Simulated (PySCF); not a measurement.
## A ladder of Hamiltonians for Lr⁹¹⁺ (lawrencium, charge +91)

Occupied: 1s1/2, 2s1/2, 2p1/2, 2p3/2, 3s1/2. Hartree-Fock calculated with PySCF 2.14 in an even-tempered Gaussian basis (18 s from 19 bohr⁻², ratio 2.3; 17 p from 23 bohr⁻², ratio 2.3), Gaussian nucleus throughout. NR is non-relativistic, sf-X2C the spin-free one-electron X2C Hamiltonian, X2C adds the bare one-electron spin-orbit term, X2C-SNSO screens it by Boettger's factors, DC is four-component Dirac-Coulomb, and the Gaunt term is added at first order (total energies over the DC spinors, levels after relaxing the spinors in that mean field). QED terms are absent. Levels marked empty are virtual spinors of this ion; the basis has s and p functions only, so 3d, which can lie below the n = 4 levels, is absent.

```
   level (eV)         NR     sf-X2C        X2C   X2C-SNSO
        1s1/2  -137183.9  -164034.9  -163904.6  -163910.7
        2s1/2   -31737.9   -39776.7   -39743.4   -39744.9
        2p1/2   -31172.7   -33571.9   -39034.0   -38879.5
        2p3/2   -31172.7   -33571.9   -31862.0   -31892.0
        3s1/2   -13509.4   -16068.9   -16062.8   -16063.0
3p1/2 (empty)   -13173.1   -14158.4   -15639.5   -15598.9
3p3/2 (empty)   -13173.1   -14158.4   -13675.8   -13684.3
4s1/2 (empty)    -7372.4    -8449.9    -8447.5    -8447.6
```

Question: Where do the four-component calculations put these levels?

Answer: 1s1/2: DC -164222.3, DC+Gaunt -163476.2; 2s1/2: DC -39802.2, DC+Gaunt -39707.9; 2p1/2: DC -38942.4, DC+Gaunt -38782.8; 2p3/2: DC -31922.9, DC+Gaunt -31834.2; 3s1/2: DC -16077.1, DC+Gaunt -16051.4; 3p1/2 (empty): DC -15615.8, DC+Gaunt -15575.0; 3p3/2 (empty): DC -13691.4, DC+Gaunt -13668.0; 4s1/2 (empty): DC -8453.0, DC+Gaunt -8443.2 (eV).

```
Hamiltonian  E (hartree)  E − E(DC) (hartree)  CPU seconds
         NR  -21327.4095            3690.4944         0.52
     sf-X2C  -24847.2077             170.6961         0.39
        X2C  -25001.8762              16.0277         0.41
   X2C-SNSO  -24994.7215              23.1824         0.38
         DC  -25017.9039               0.0000           25
   DC+Gaunt  -24971.7737              46.1301           44
```

Weight of the small component: 1s1/2 0.167, 2s1/2 0.0411, 2p1/2 0.0412, 2p3/2 0.0333, 3s1/2 0.0162, 3p1/2 0.0160, 3p3/2 0.0139, 4s1/2 0.00838.

Koopmans' value for the highest occupied level at DC+Gaunt: 16051.4 eV, against an ionisation energy of 16000 ± 300 eV (theoretical estimate listed by NIST; NIST Atomic Spectra Database, ionization energies); the former lacks relaxation, correlation, QED and recoil.

The whole ladder took 77 s of wall time on 1 thread of Intel(R) Xeon(R) Platinum 8375C CPU @ 2.90GHz (shared host), launched as `OMP_NUM_THREADS=1 python relrun2.py TASK.json OUT` (a driver that calls PySCF for each Hamiltonian).
